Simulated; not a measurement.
Coupled-cluster diagnostics for C9H16, a cluster cut from hexagonal diamond.

Geometry of the singlet (PBE-D4/def2-SVP):

```xyz
25

C    -0.7193    1.0840    0.7437
C    -0.0713    1.2333   -0.6465
C     1.8734    0.3244    0.7907
C     1.4458    0.8629   -0.5832
C    -0.8466    0.3495   -1.6467
C    -0.5769   -0.3774    1.2120
C     0.9318   -0.7748    1.3063
C    -1.3591   -1.2834    0.2374
C    -0.8826   -1.1233   -1.2136
H    -0.2560    1.7801    1.4731
H    -1.7946    1.3615    0.6918
H    -0.1684    2.2889   -0.9766
H     1.8961    1.1612    1.5222
H     2.9154   -0.0565    0.7441
H     2.0660    1.7465   -0.8401
H     1.6783    0.1023   -1.3611
H    -1.8877    0.7356   -1.7283
H    -0.4009    0.4398   -2.6613
H    -1.0372   -0.4791    2.2172
H     1.1969   -1.0227    2.3549
H     1.1100   -1.7081    0.7278
H    -2.4399   -1.0237    0.3015
H    -1.2753   -2.3461    0.5532
H     0.1330   -1.5652   -1.3203
H    -1.5310   -1.7098   -1.8982
```

Correlated methods freeze 9 core orbitals.

Estimate the CCSD(T) correlation energy, the shares of MP2 and (T), T1 and the reference's ⟨S²⟩ for: charge 0, singlet, own geometry in def2-TZVPP; and the rough time on 2 threads of AMD EPYC 7R13 on a shared host and a share (18 GiB) of an NVIDIA H100 80GB HBM3.


| state | basis | correlation (eV) | MP2 share (%) | (T) share (%) | T1 | ⟨S²⟩ (pure) | wall time |
| --- | --- | --- | --- | --- | --- | --- | --- |
| charge 0, singlet, own geometry | def2-TZVPP | -46.272 | 91.2 | 4.2 | 0.009 | 0.00 (0.00) | 3 min |
Customary marks for T1 are 0.02 (closed shells), 0.045 (open shells) and about 0.05 (3d metals). T1 stays under 0.02 throughout.
